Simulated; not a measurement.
Reactions of C₂H₈BNS (`CSB(C)N`).

Isolated molecules relaxed with PBE0-D4/def2-TZVP; ΔE leaves out vibrations. CBS: MP2 limit from def2 TZ/QZ plus the TZ coupled-cluster correction, frozen cores. This one scheme is used for every species. DFT in def2-TZVPP. One conformer a species, not always the lowest.

| reaction | CCSD(T)/CBS(def2) (kJ/mol) |
| --- | --- |
| `CSB(C)N` + `BC([SiH3])Cl` → `CBC([SiH3])Cl` + `CB(N)S` | -64 |
| `CSB(C)N` + PH₃ → `CB(N)P` + CH₃SH | 53 |
| `CSB(C)N` + H₂S → `CB(N)S` + CH₃SH | ? |
| `CSB(C)N` + `BN` → `BNB(C)N` + CH₃SH | -8 |
| `CSB(C)N` + `SBCl` → `CSBCl` + `CB(N)S` | -5 |

Task: Fill in the missing values. (Best estimate.)

Result: The calculation gave: `CSB(C)N` + H₂S → `CB(N)S` + CH₃SH: +2.4 kJ/mol.

Largest T1 diagnostic: 0.013, for `SBCl`.

Wall times of runs on species here: CCSD(T)/def2-TZVPP single point (12 runs), 0.3 s to 7.6 min each. They ran on 2 to 4 threads of various Arm Neoverse and Intel Xeon processors (where recorded). Some shared hosts; development build.
